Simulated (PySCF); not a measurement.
Isomers of C2H9NSSi3.

All values: PBE0/pcSseg-1 (PySCF) at GFN2-xTB geometries, gas phase, one conformer each.

Question: Rank by the highest IAO charge on any atom, highest value first.
A. `[CH3:1][S:2][SiH2:3][SiH2:4][SiH2:5][C:6]#[N:7]` with C1–S2–Si3–Si4 -172°, S2–Si3–Si4–Si5 60°, Si3–Si4–Si5–C6 51°
B. `[SiH3]C(=C=S)N([SiH3])[SiH3]`
C. `[N:1]#[C:2][CH2:3][S:4][SiH2:5][SiH2:6][SiH3:7]` with C2–C3–S4–Si5 50°, C3–S4–Si5–Si6 49°, S4–Si5–Si6–Si7 44°

Answer: B (+0.739 e), A (+0.472 e), C (+0.399 e).

Question: Rank by HOMO energy, lowest first.
A. `[CH3:1][S:2][SiH2:3][SiH2:4][SiH2:5][C:6]#[N:7]` with C1–S2–Si3–Si4 -172°, S2–Si3–Si4–Si5 60°, Si3–Si4–Si5–C6 51°
B. `[N:1]#[C:2][CH2:3][S:4][SiH2:5][SiH2:6][SiH3:7]` with C2–C3–S4–Si5 50°, C3–S4–Si5–Si6 49°, S4–Si5–Si6–Si7 44°
C. `[SiH3]N([SiH3])C1=C[SiH2]S1`
D. `[SiH3]C(=C=S)N([SiH3])[SiH3]`

Answer: B (-7.34 eV), A (-6.98 eV), C (-5.97 eV), D (-5.80 eV).

Question: Rank by the highest Hirshfeld charge on any atom, lowest value first.
A. `[CH3:1][S:2][SiH2:3][SiH2:4][SiH2:5][C:6]#[N:7]` with C1–S2–Si3–Si4 -172°, S2–Si3–Si4–Si5 60°, Si3–Si4–Si5–C6 51°
B. `[N:1]#[C:2][CH2:3][S:4][SiH2:5][SiH2:6][SiH3:7]` with C2–C3–S4–Si5 50°, C3–S4–Si5–Si6 49°, S4–Si5–Si6–Si7 44°
C. `S=C=C([SiH3])N([SiH3])[SiH3]`
D. `[SiH3]N([SiH3])C1=C[SiH2]S1`

Answer: B (+0.225 e), A (+0.297 e), C (+0.350 e), D (+0.365 e).

All values together:

```json
{"SMILES": "CS[SiH2][SiH2][SiH2]C#N", "μ (D)": "3.11", "HOMO (eV)": "-6.98", "LUMO (eV)": "-1.20", "lowest IAO charge (e)": "-0.497 (C)", "highest IAO charge (e)": "+0.472 (Si)", "lowest Hirshfeld charge (e)": "-0.203 (N)", "highest Hirshfeld charge (e)": "+0.297 (Si)"}
{"SMILES": "N#CCS[SiH2][SiH2][SiH3]", "μ (D)": "2.92", "HOMO (eV)": "-7.34", "LUMO (eV)": "-0.94", "lowest IAO charge (e)": "-0.371 (C)", "highest IAO charge (e)": "+0.399 (Si)", "lowest Hirshfeld charge (e)": "-0.208 (N)", "highest Hirshfeld charge (e)": "+0.225 (Si)"}
{"SMILES": "[SiH3]C(=C=S)N([SiH3])[SiH3]", "μ (D)": "1.67", "HOMO (eV)": "-5.80", "LUMO (eV)": "-2.50", "lowest IAO charge (e)": "-0.721 (N)", "highest IAO charge (e)": "+0.739 (Si)", "lowest Hirshfeld charge (e)": "-0.242 (N)", "highest Hirshfeld charge (e)": "+0.350 (Si)"}
{"SMILES": "[SiH3]N([SiH3])C1=C[SiH2]S1", "μ (D)": "1.38", "HOMO (eV)": "-5.97", "LUMO (eV)": "-0.65", "lowest IAO charge (e)": "-0.692 (N)", "highest IAO charge (e)": "+0.748 (Si)", "lowest Hirshfeld charge (e)": "-0.232 (C)", "highest Hirshfeld charge (e)": "+0.365 (Si)"}
```

Conformers: `[CH3:1][S:2][SiH2:3][SiH2:4][SiH2:5][C:6]#[N:7]` with C1–S2–Si3–Si4 -172°, S2–Si3–Si4–Si5 60°, Si3–Si4–Si5–C6 51°; `[N:1]#[C:2][CH2:3][S:4][SiH2:5][SiH2:6][SiH3:7]` with C2–C3–S4–Si5 50°, C3–S4–Si5–Si6 49°, S4–Si5–Si6–Si7 44°.

Run times: 4 timed runs behind this (PBE0/pcSseg-1 NMR shielding; inputs of 16 atoms) took 36 to 96 s of wall time each, on one thread of various Arm Neoverse and Intel Xeon processors. The hosts were shared, so the times are rough.
